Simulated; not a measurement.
The gradient vanishes at this geometry of TaH3.

```xyz
4

Ta    -0.0129    -0.0212    -0.0001
H      1.7767     0.0029    -0.0174
H     -0.8085     1.5821    -0.0066
H     -0.9552    -1.5638     0.0241
```
Charge 0, spin multiplicity 3.

### Question
Minimum or saddle, according to CCSD(T)/def2-TZVP with def2 ECPs, unrestricted, no frozen orbitals?

### Answer
Minimum. Harmonic wavenumbers (cm⁻¹): 211, 532, 685, 1807, 1827, 1860. No other multiplicity that converged ends lower. At this point <S²> of the reference = 2.02. Frozen orbitals beyond the core potentials: 0. Spin–orbit coupling is left out, which matters for heavy atoms.
